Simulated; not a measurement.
`CC#CC(F)(F)F` and `OC(F)(F)F` differ in one atom or group.

PBE0-D4/def2-TZVP geometries, multiplicity 1. Each molecule was computed in one conformer, which needn't be the lowest.

| property | `CC#CC(F)(F)F` |
| --- | --- |
| HOMO–LUMO gap (B3LYP/def2-TZVPP) / eV | 8.29 |
| HOMO–LUMO gap (PBE/def2-TZVPP) / eV | 6.43 |
| HOMO–LUMO gap (ωB97M-V/def2-TZVPP) / eV | 13.21 |
| size of the dipole moment (PBE/def2-TZVPP) / D | 3.42 |
| HOMO energy (PBE0/def2-TZVPP) / eV | -8.57 |
| zero-point energy (PBE0-D4/def2-TZVP) / kJ/mol | 162.6 |

Q: Give the same properties after the change, and the shifts. (Best estimate.)

A: the program gave:
```csv
property,`OC(F)(F)F`,shift
HOMO–LUMO gap (B3LYP/def2-TZVPP) / eV,10.54,2.25
HOMO–LUMO gap (PBE/def2-TZVPP) / eV,8.37,1.94
HOMO–LUMO gap (ωB97M-V/def2-TZVPP) / eV,15.21,2.00
size of the dipole moment (PBE/def2-TZVPP) / D,1.91,-1.51
HOMO energy (PBE0/def2-TZVPP) / eV,-10.57,-2.00
zero-point energy (PBE0-D4/def2-TZVP) / kJ/mol,76.6,-86.0
```

With PBE0 the HOMO falls by 2.00 eV and the LUMO rises by 0.50 eV, so the gap widens by about 2.50 eV. PBE moves the HOMO by -1.31 eV and ωB97M-V by -2.24 eV. The zero-point energy changes by -86.0 kJ/mol with -12 modes. Dipoles are sizes alone; their direction can turn.

B3LYP here is the variant with VWN-RPA as its local correlation; programs differ in this.

Positive LUMOs are unbound, so they and the gaps depend on the basis.

Wall-clock times of runs on species here (6 to 10 atoms): PBE0-D4/def2-TZVPP single point (2 runs), 1.6 to 2.7 s each; B97M-V/def2-TZVPP single point (2 runs), 3.9 to 9 s each; PBE0-D4/def2-TZVP relaxation (2 runs), 16 to 74 s each; PBE0-D4/def2-TZVP vibrational analysis (2 runs), 60 s to 2.6 min each. They ran on 2 to 4 threads of Arm Neoverse V2 (where recorded). Some hosts were shared with other jobs. The program was a development build.
